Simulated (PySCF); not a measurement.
Cluster models of a semiconductor or oxide, Si5H12, surface changed. All species are isolated molecules in the gas phase. One relaxed conformer stands for each flexible species; it need not be the lowest. Strings in code marks are SMILES.

Calculation: PBE0-D3(BJ)/def2-TZVP // PBE0-D3(BJ)/def2-SVP run with PySCF. 

```tsv
species	HOMO (eV)	HOMO–LUMO gap (eV)
one H of a SiH3 unit replaced by fluoro (`[SiH2]([Si]([SiH3])([SiH3])[SiH3])F` (F–Si–Si–Si torsion 180°))	-8.03	6.97
one H of a SiH3 unit replaced by chloro (`[Si]([SiH2]Cl)([SiH3])([SiH3])[SiH3]` (Si–Si–Si–Cl torsion 59°))	-7.91	6.95
one H of a SiH3 unit replaced by amino (`N[SiH2][Si]([SiH3])([SiH3])[SiH3]`)	-7.35	6.76
one H of a SiH3 unit replaced by silyl (`[SiH3][SiH2][Si]([SiH3])([SiH3])[SiH3]` (Si–Si–Si–Si torsion 180°))	-7.69	7.09
one H of a SiH3 unit replaced by ethynyl (`C#C[SiH2][Si]([SiH3])([SiH3])[SiH3]`)	-7.66	7.02
one H of a SiH3 unit replaced by cyano (`N#C[SiH2][Si]([SiH3])([SiH3])[SiH3]`)	-8.29	7.25
one H of a SiH3 unit replaced by bromo (`[SiH3][Si]([SiH3])([SiH3])[SiH2]Br` (Si–Si–Si–Br torsion 59°))	-7.78	6.69
one H of a SiH3 unit replaced by boryl (`B[SiH2][Si]([SiH3])([SiH3])[SiH3]`)	-7.58	5.08
```
